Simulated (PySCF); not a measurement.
Bonds: Al1-C2, Al1-C3, Al1-O4, Al1-O9, O4-C5, O4-Al6, Al6-C7, Al6-C8, Al6-O9, O9-C10. C2 carries H11, H12, H13; C3 carries H14, H15, H16; C5 carries H17, H18, H19; C7 carries H20, H21, H22; C8 carries H23, H24, H25; C10 carries H26, H27, H28.

All values are calculated (PySCF 2.14): B3LYP/pcSseg-1 (pcSseg-2 on Al) with gauge-including orbitals, geometry: PBE0-D3(BJ)/def2-SVP. Gas phase, one conformer, non-relativistic Hamiltonian, equivalent nuclei averaged.

Chemical shifts δ = σref − σ; TMS for $^{13}$C (179.24 ppm) and $^{1}$H (31.38 ppm); $^{27}$Al (571.15 ppm) vs [Al(H2O)6]3+; $^{17}$O (334.04 ppm) against H2O, all at this level.

```csv
atoms,nucleus,count,δ (ppm)
C5/C10,$^{13}$C,2,50.1
O4/O9,$^{17}$O,2,27.2
H17/H18/H19/H26/H27/H28,$^{1}$H,6,?
C2/C3/C7/C8,$^{13}$C,4,-14.2
H11/H12/H13/H14/H15/H16/H20/H21/H22/H23/H24/H25,$^{1}$H,12,-0.70
Al1/Al6,$^{27}$Al,2,?
```

Q: Fill in the missing shifts.

A: 
- H17/H18/H19/H26/H27/H28: 3.52 ppm, hydrogen on a carbon bonded to O
- Al1/Al6: 178.2 ppm, aluminium bonded to 2 C, 2 O

Shifts are as computed, not scaled to solution data. Of 1328 compounds with measured shifts, 309 miss one by over three times the rms of a fit or turn the order of signals round; such compounds aren't used in these exercises. Signals without a measured value on file couldn't be tested in this way. Experimental scales use liquid or dissolved standards, which lie at an offset from isolated H2O (liquid H2O: subtract about 36 ppm).

Run time: the B3LYP/pcSseg-1 Al:pcSseg-2 NMR shielding run behind this (28 atoms in its input) took 42 s (wall time) on 2 threads of Intel Xeon 6975P-C, with a peak memory of 2.3 GiB. The host was shared with other jobs.
